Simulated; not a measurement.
Reactions of CH8BFSi2 (`BC(F)([SiH3])[SiH3]`).

Program: an electronic-structure code. Geometries: PBE0-D4/def2-TZVP. ΔE: electronic, gas phase. CBS: MP2 limit from def2 TZ/QZ plus the TZ coupled-cluster correction, frozen cores. This one scheme is used for every species. Functionals use def2-TZVPP. Each species was taken in one conformer, which may not be the lowest.

```json
{"reaction": "`BC(F)([SiH3])[SiH3]` + `N[SiH3]` → `[SiH3]N[SiH3]` + `BC(F)[SiH3]`", "CCSD(T)/CBS(def2) (eV)": "-0.48"}
{"reaction": "`BC(F)([SiH3])[SiH3]` + `N=C[O][AlH2]` → `[AlH2][O]/C=N\\[SiH3]` + `BC(F)[SiH3]`", "CCSD(T)/CBS(def2) (eV)": "?"}
{"reaction": "`BC(F)([SiH3])[SiH3]` + `CC(N)N[SiH3]` → `NC([SiH3])N[SiH3]` + `BC(C)(F)[SiH3]`", "CCSD(T)/CBS(def2) (eV)": "0.49"}
{"reaction": "`BC(F)([SiH3])[SiH3]` + `CN([SiH3])[SiH3]` → `BN([SiH3])[SiH3]` + `CC(F)([SiH3])[SiH3]`", "CCSD(T)/CBS(def2) (eV)": "-1.44"}
{"reaction": "`BC(F)([SiH3])[SiH3]` + `BO[SiH2]SC` → `BO[SiH2]S[SiH3]` + `BC(C)(F)[SiH3]`", "CCSD(T)/CBS(def2) (eV)": "-0.74"}
```

Question: Fill in the missing values. (Estimate.)

Answer: Computed: `BC(F)([SiH3])[SiH3]` + `N=C[O][AlH2]` → `[AlH2][O]/C=N\[SiH3]` + `BC(F)[SiH3]`: -0.37 eV.

Largest T1 diagnostic: 0.015, for `N=C[O][AlH2]`.

Wall-clock times of runs on species here: PBE0-D4/def2-TZVP vibrational analysis (7 runs), 15 s to 3.5 min each. They ran on 2 to 4 threads of various AMD EPYC, Arm Neoverse and Intel Xeon processors (where recorded). Some shared hosts; development build.
